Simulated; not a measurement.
`CC(S)[SiH2]F` + `CC(C)C(N)=O` → `NC(=O)[SiH2]F` + `CC(C)C(C)S`  (formal exchange of groups at the Si–C bond)

Computed with an electronic-structure code on PBE0-D4/def2-TZVP structures; ΔE is electronic, products minus reactants. CCSD(T)/CBS is the MP2 limit (def2-TZVPP, def2-QZVPP) plus CCSD(T) − MP2 in def2-TZVPP, frozen cores. DFT in def2-TZVPP. HSE06 is defined as in plane-wave codes. One conformer a species, not always the lowest.

```json
{"level": "LDA (SPW92)", "ΔE (kJ/mol)": "34.5"}
{"level": "HSE06-D4", "ΔE (kJ/mol)": "39.7"}
{"level": "revPBE", "ΔE (kJ/mol)": "37.5"}
{"level": "BLYP", "ΔE (kJ/mol)": "33.7"}
{"level": "HSE06", "ΔE (kJ/mol)": "40.9"}
{"level": "MP2/def2-TZVPP", "ΔE (kJ/mol)": "35.4"}
{"level": "CCSD/def2-TZVPP", "ΔE (kJ/mol)": "38.0"}
{"level": "HF/def2-QZVPP", "ΔE (kJ/mol)": "47.9"}
```

Q: What does CCSD(T)/CBS give? (Best estimate.)

A: Computed: +34.7 kJ/mol. The listed levels differ from it by -0.2, 5.0, 2.8, -1.0, 6.2, 0.7, 3.3, 13.2 kJ/mol.

Largest T1 diagnostic among the species: 0.015.

From r2SCAN to r2SCAN0 (25 % exact exchange), in def2-TZVPP and without D4, ΔE moves by +3.6 kJ/mol. Leaving LDA and LC-ωPBE aside and taking each functional with its dispersion term where it has one, the values, not all of them listed here, spread over 11.8 kJ/mol, from BLYP-D4 to r2SCAN0-D4.

CCSD(T)/CBS has its own doubt, a few kJ/mol and more with outer-core shells, so smaller differences from it don't rank the levels.

Wall times of runs on species here (9 to 18 atoms): BLYP-D4/def2-TZVPP single point (4 runs), 1.9 to 11 s each on 2 to 4 threads, plus one NVIDIA H100 GPU for 2 of the runs; PBE0-D4/def2-TZVP vibrational analysis (3 runs), 82 s to 3.4 min each on 2 to 4 threads, plus one NVIDIA H100 GPU for one of the runs. They ran on AMD EPYC 7R13 or Arm Neoverse V1. The hosts and some GPUs were shared, so the times are rough. The program was a development build.
